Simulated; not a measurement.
Species: BPH$_{6}$, charge 1, doublet. BPH6+ (parent SMILES B.P, doublet).
B3LYP-D3(BJ)/def2-TZVP minimum from the program:
```xyz
8

B      0.4312     1.1159     0.5623
H      1.2418     0.9014     1.5298
H      0.4927     2.1515     0.0114
H      0.2796     1.1202     1.8335
P     -0.2007    -0.4677    -0.2990
H      0.5603    -0.7963    -1.4290
H     -1.5112    -0.3254    -0.7751
H     -0.2085    -1.6152     0.5028
```
Charge +1, spin multiplicity 2.

Total energies in aug-cc-pV(D+d)Z, 13 correlated electrons, 6 frozen orbitals. Open shells are spin-unrestricted; no spin-orbit coupling. Correlated methods leave the cores frozen. No relativity. The spin of H6BP+ (parent SMILES B.P, doublet) was assumed, and the state is the lowest solution found for it.

```json
[
 {"method": "HF", "program": "unnamed code", "energy (Eh)": "-368.57110", "minus CCSDT(Q) (mEh)": "283.89"},
 {"method": "MP2", "program": "unnamed code", "energy (Eh)": "-368.79952", "minus CCSDT(Q) (mEh)": "55.47"},
 {"method": "CCSD", "program": "unnamed code", "energy (Eh)": "-368.84596", "minus CCSDT(Q) (mEh)": "9.04"},
 {"method": "CCSD(T)", "program": "unnamed code", "energy (Eh)": "-368.85349", "minus CCSDT(Q) (mEh)": "1.51"},
 {"method": "CCSDT(Q)", "program": "unnamed code", "energy (Eh)": "-368.85500", "minus CCSDT(Q) (mEh)": "0.00"}
]
```

Rough core times of the program's runs on a shared machine: CCSD(T) under 20 s, CCSDT(Q) 20 min.
